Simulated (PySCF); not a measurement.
Ionisation energy of Rn⁶⁰⁺ by level of theory

Rn⁶⁰⁺ [Ar] 3d8 (3F) → Rn⁶¹⁺ [Ar] 3d7 (4F), as a difference of total energies. Calculation: PySCF 2.14, in an even-tempered Gaussian basis (17 s from 17 bohr⁻², ratio 2.5; 13 p from 22 bohr⁻², ratio 2.5; 7 d from 22 bohr⁻², ratio 2.5; 4 f from 86 bohr⁻², ratio 2.7; 3 g from 130 bohr⁻², ratio 2.7); scalar relativity by spin-free X2C-1e. Correlated levels: outer shells: [Ne] frozen; virtual orbitals above 40 to 60 times the deepest correlated orbital energy dropped. The calculations carry no spin-orbit coupling.

```
                method  ionisation energy (eV)
                   UHF                  6534.3
                   LDA                  6533.4
                   PBE                  6533.7
                  PBE0                  6534.4
                r2SCAN                  6536.3
                   M06                  6537.2
               r2SCAN0                  6536.4
    MP2 (outer shells)                  6535.8
SCS-MP2 (outer shells)                  6535.8
```

Spin-orbit coupling is strong in these open shells (close to jj coupling). The scalar numbers leave it out and a first-order estimate fails, so it can dominate the gap to the real levels.

Breit and QED terms and the two-electron picture change are absent.

For comparison: 6476 ± 10 eV (theoretical estimate listed by NIST; NIST Atomic Spectra Database, ionization energies).
